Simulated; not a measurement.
Computed order of ionisation of lead. At each step one electron was removed from each of the four highest sub-shells of the ion before, moves of one valence electron (up to charge 6) and the configuration listed by NIST were tried, and the lowest configuration was kept. All-electron calculation, scalar-relativistic Kohn-Sham, PBEsol, spin-polarised, spherical densities, finite nucleus; Fermi nuclear charge, rms radius of each element as measured or else 0.836 A^(1/3) + 0.57 fm. Program: a radial shooting solver on a logarithmic mesh with Libxc functionals. Open shells are filled with parallel spins first.

species,lowest configuration found,NIST configuration,margin to the next tried (eV),IE (eV),NIST IE (eV),kind
Pb,[Hg] 6p2,same,7.005,7.028,7.417,exp.
Pb+,[Hg] 6p1,same,8.107,13.658,15.032,exp.
Pb2+,[Hg],same,9.562,32.188,31.937,exp.
Pb3+,[Xe] 4f14 5d10 6s1,same,11.570,42.975,42.333,exp.
Pb4+,[Xe] 4f14 5d10,same,13.832,69.606,68.8,semi-emp.
Pb5+,[Xe] 4f14 5d9,same,16.712,85.970,83,theory
Pb6+,[Xe] 4f14 5d8,same,19.634,103.00,100,theory
Pb7+,[Xe] 4f14 5d7,same,69.230,120.59,120,theory
Pb8+,[Xe] 4f14 5d6,same,70.579,138.67,138,theory
Pb9+,[Xe] 4f14 5d5,same,71.974,162.92,158,theory
Pb10+,[Xe] 4f14 5d4,same,67.610,182.69,182,theory
Pb11+,[Xe] 4f14 5d3,same,69.704,202.91,203,theory
Pb12+,[Xe] 4f14 5d2,same,71.925,223.51,224,theory
Pb13+,[Xe] 4f14 5d1,same,74.299,244.43,245,semi-emp.

Reference values: NIST Atomic Spectra Database (exp. = measured, semi-emp. = semi-empirical, theory = theoretical value adopted there). Open shells are spherical and high-spin; term and fine-structure splittings are not resolved. Spin-orbit splitting is averaged out at the scalar-relativistic level.

Beside tabulated values, note that scalar-relativistic runs lack spin-orbit coupling.

Run times: 15 timed runs behind this took 0.19 to 2.6 s of wall time each (median 0.2 s), on one thread (processor not recorded).
